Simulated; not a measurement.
Md IV, configuration [Rn] 5f12.

All-electron calculation, scalar-relativistic Kohn-Sham, PBEsol, spin-polarised, spherical densities, finite nucleus; open shells are filled with parallel spins first (spin-orbit coupling, left out, can overturn this in heavy ions); Fermi nuclear charge, rms radius 5.89 fm (estimated from 0.836 A^(1/3) + 0.57 fm). Program: a radial shooting solver on a logarithmic mesh with Libxc functionals.

Energy parts (hartree):
total: -35598.5046
kinetic: 43732.4974
electron-nucleus: -91748.9695
Hartree: 12969.8027
exchange-correlation: -551.8351

Orbitals (lengths in bohr, moments of r in powers of bohr; <r^-3> diverges for s and p1/2; r(max) is where P^2 peaks):
orbital	occ.	eigenvalue (hartree)	<r^4>	r(max)	<r^-3>	<r^2>
1s down	1	-5372.585	1.172e-07	0.006778	-	0.0001989
1s up	1	-5372.585	1.172e-07	0.006778	-	0.0001989
2s up	1	-1043.404	0.00001526	0.04155	-	0.002932
2s down	1	-1043.404	0.00001526	0.04155	-	0.002932
2p up	3	-835.1472	0.00001547	0.03660	71430	0.002775
2p down	3	-835.1466	0.00001547	0.03660	71430	0.002775
3s up	1	-271.8553	0.0005367	0.1185	-	0.01884
3s down	1	-271.8441	0.0005367	0.1185	-	0.01884
3p up	3	-215.2458	0.0006941	0.1237	17980	0.02106
3p down	3	-215.2338	0.0006940	0.1237	17980	0.02106
3d up	5	-173.0086	0.0005441	0.1016	1816	0.01770
3d down	5	-172.9990	0.0005441	0.1016	1817	0.01770
4s up	1	-73.63294	0.01036	0.2627	-	0.08524
4s down	1	-73.62541	0.01036	0.2627	-	0.08524
4p up	3	-55.21271	0.01519	0.2855	4966	0.1024
4p down	3	-55.20619	0.01519	0.2855	4965	0.1024
4d up	5	-39.12236	0.01861	0.2879	465.5	0.1106
4d down	5	-39.11505	0.01860	0.2879	465.4	0.1106
4f up	7	-22.95185	0.01867	0.2457	107.7	0.1041
4f down	7	-22.94078	0.01865	0.2457	107.7	0.1040
5s up	1	-17.84879	0.1664	0.5331	-	0.3455
5s down	1	-17.81570	0.1660	0.5329	-	0.3451
5p up	3	-11.91544	0.2849	0.5982	1296	0.4480
5p down	3	-11.87427	0.2843	0.5978	1299	0.4474
5d up	5	-6.37465	0.5432	0.6659	102.4	0.6020
5d down	5	-6.32821	0.5430	0.6654	102.6	0.6016
6s up	1	-3.38962	3.873	1.112	-	1.644
6s down	1	-3.35132	3.923	1.113	-	1.654
6p up	3	-1.99524	10.01	1.353	203.1	2.600
6p down	3	-1.96874	10.23	1.357	199.9	2.626
5f up	7	-1.33750	3.277	0.7997	12.99	1.279
5f down	5	-1.29360	3.431	0.7995	12.90	1.300

The highest occupied level is 5f down at -35.201 eV. Spin moment in Bohr magnetons: 2. The density falls to 0.001 e/bohr^3 at r = 3.27 bohr. Summed over all electrons, <r^2> = 47.53 bohr^2, which gives a Langevin (diamagnetic) susceptibility term of -37.6 x 10^-6 cm^3/mol. The spin density at the nucleus is -7.26 e/bohr^3 (1s 0.01, 2s -1.96, 3s -11.27, 4s 9.64, 5s -34.86, 6s 31.18).

The run behind this took 0.35 s of wall time on one thread (processor not recorded).
